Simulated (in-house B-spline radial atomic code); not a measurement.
**PBE0 excitations of the livermorium ion Lv⁴⁺**

Method: PBE0. Computed with an all-electron radial atomic-structure program (B-spline basis): linear response of the closed shell [Rn] 5f14 6d10 7s2 with the functional's adiabatic kernel; scalar-relativistic (spin-free one-electron X2C), finite nucleus, no spin-orbit coupling, no double excitations, S, P, D and F terms only; shells from n = 5 respond. Only terms of natural parity with L up to 3 were computed.

The configuration is carried over from the isoelectronic series.

Spin-orbit coupling is strong here, so these LS terms don't match observed levels.

Command:
```bash
python run_td.py task.json out
```
Settings (radii: box in bohr, nucleus in fm):
```
Z                        116
electrons                112
configuration            [Rn] 5f14 6d10 7s2
hamiltonian              x2c
method                   pbe0
box_radius               19.1
rms_radius               6.12259
intervals                70
```

Run time, properties included: 2.6 s on 1 thread of Intel(R) Xeon(R) 6975P-C (Granite Rapids), on a shared host.

The lowest states, in the order of their Tamm-Dancoff energies; the method's threshold (minus the highest occupied level) is 58.04 eV. Labels give the largest channel, * marks a mixed state, and oscillator strengths are full-response dipole values. Semilocal kernels can invert the small singlet-triplet splittings of Rydberg terms. Energies in eV:

```json
{"state": "7s → 7p 3P", "full response": "18.738", "Tamm-Dancoff": "18.818", "oscillator strength": "-"}
{"state": "7s → 7p 1P", "full response": "21.087", "Tamm-Dancoff": "21.317", "oscillator strength": "1.32"}
{"state": "6d → 7p 3P", "full response": "26.072", "Tamm-Dancoff": "26.116", "oscillator strength": "-"}
{"state": "6d → 7p 3F", "full response": "26.231", "Tamm-Dancoff": "26.279", "oscillator strength": "-"}
{"state": "6d → 7p 1F", "full response": "26.883", "Tamm-Dancoff": "26.888", "oscillator strength": "-"}
{"state": "6d → 7p 1P", "full response": "28.052", "Tamm-Dancoff": "28.230", "oscillator strength": "1.68"}
{"state": "7s → 8s 3S", "full response": "32.97", "Tamm-Dancoff": "32.98", "oscillator strength": "-"}
{"state": "7s → 8s 1S", "full response": "33.57", "Tamm-Dancoff": "33.61", "oscillator strength": "-"}
{"state": "7s → 7d 3D", "full response": "34.62", "Tamm-Dancoff": "34.63", "oscillator strength": "-"}
{"state": "7s → 7d 1D", "full response": "34.94", "Tamm-Dancoff": "34.95", "oscillator strength": "-"}
{"state": "7s → 6f 3F", "full response": "35.57", "Tamm-Dancoff": "35.61", "oscillator strength": "-"}
{"state": "7s → 6f 1F", "full response": "36.51", "Tamm-Dancoff": "36.52", "oscillator strength": "-"}
{"state": "7s → 8p 3P", "full response": "39.28", "Tamm-Dancoff": "39.29", "oscillator strength": "-"}
{"state": "7s → 8p 1P", "full response": "39.55", "Tamm-Dancoff": "39.56", "oscillator strength": "0.00876"}
{"state": "6d → 8s 3D", "full response": "40.52", "Tamm-Dancoff": "40.53", "oscillator strength": "-"}
{"state": "6d → 8s 1D", "full response": "40.74", "Tamm-Dancoff": "40.74", "oscillator strength": "-"}
{"state": "6d → 7d 3S", "full response": "41.65", "Tamm-Dancoff": "41.66", "oscillator strength": "-"}
{"state": "6d → 7d 3D", "full response": "?", "Tamm-Dancoff": "?", "oscillator strength": "-"}
{"state": "6d → 6f 3P", "full response": "42.47", "Tamm-Dancoff": "42.51", "oscillator strength": "-"}
{"state": "6d → 7d 1D", "full response": "42.51", "Tamm-Dancoff": "42.52", "oscillator strength": "-"}
{"state": "6d → 6f 3F", "full response": "?", "Tamm-Dancoff": "?", "oscillator strength": "-"}
```

Question: Where does 6d → 6f 3F lie?

Answer: At 43.19 eV in full response, 43.21 eV in Tamm-Dancoff.

Question: Where does 6d → 7d 3D lie?

Answer: At 42.23 eV in full response, 42.23 eV in Tamm-Dancoff.

Question: How large is the singlet-triplet splitting of 7s → 7p (P terms) in Tamm-Dancoff?

Answer: 2.5 eV, from the unrounded values.

Question: What polarisabilities and dispersion coefficient does the method give?

Answer: Dipole 7.306 bohr³, quadrupole 15.55 bohr⁵, C6 56.3 hartree·bohr⁶ for two such species.
